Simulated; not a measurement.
Reactions of `CCBCC`.

Gas-phase electronic energies from the program, PBE0-D4/def2-TZVP geometries. CCSD(T)/CBS is the MP2 limit (def2-TZVPP, def2-QZVPP) plus CCSD(T) − MP2 in def2-TZVPP, frozen cores. This one scheme is used for every species. Functionals use def2-TZVPP. def2 core potentials past Kr. For In, Mg outer-core shells are correlated without core-valence functions, which leaves a few kJ/mol of doubt a bond. Scalar relativity is left out up to krypton. Each species was taken in one conformer, which may not be the lowest.

```csv
reaction,B2PLYP (kcal/mol),CCSD(T)/CBS(def2) (kcal/mol)
`CCBCC` + `[NH2][Mg][OH]` → `C[O][Mg][NH2]` + `CBCC`,10.3,11.7
`CCBCC` + `C#CCC(C)=O` → `C#CCBCC` + `CCC(C)=O`,-3.7,-4.2
`CCBCC` + `CS[Si]S` → `CCBSC` + `CC[Si]S`,4.7,4.1
`CCBCC` + `[CH3][AlH][SiH3]` → `CC[BH][AlH][CH3]` + `CC[SiH3]`,13.4,12.9
`CCBCC` + `[F][In]([F])[O][SiH3]` → `CCBO[SiH3]` + `C[CH2][In]([F])[F]`,-27.7,-26.5
`CCBCC` + `BC` → `BCBCC` + `CC`,-5.3,-5.3
`CCBCC` + `[SiH3]O[SiH2]S` → `C[SiH](S)O[SiH3]` + `CBCC`,-14.6,-15.0
`CCBCC` + `BO` → `CCBBO` + `CC`,6.6,6.9
`CCBCC` + `C#CCOC` → `C#CCOCC` + `CBCC`,-6.5,-6.7
`CCBCC` + `[NH2][Zn][SH]` → `C[S][Zn][NH2]` + `CBCC`,3.7,4.0
```

Largest T1 diagnostic: 0.017, for `[F][In]([F])[O][SiH3]`.

Wall-clock times of runs on species here: CCSD(T)/def2-TZVPP single point (25 runs), 2.5 s to 20 min each. They ran on 2 to 4 threads of various AMD EPYC, Arm Neoverse and Intel Xeon processors (where recorded), plus one NVIDIA H100 GPU for 2 of the runs. Some shared hosts and GPUs; development build.
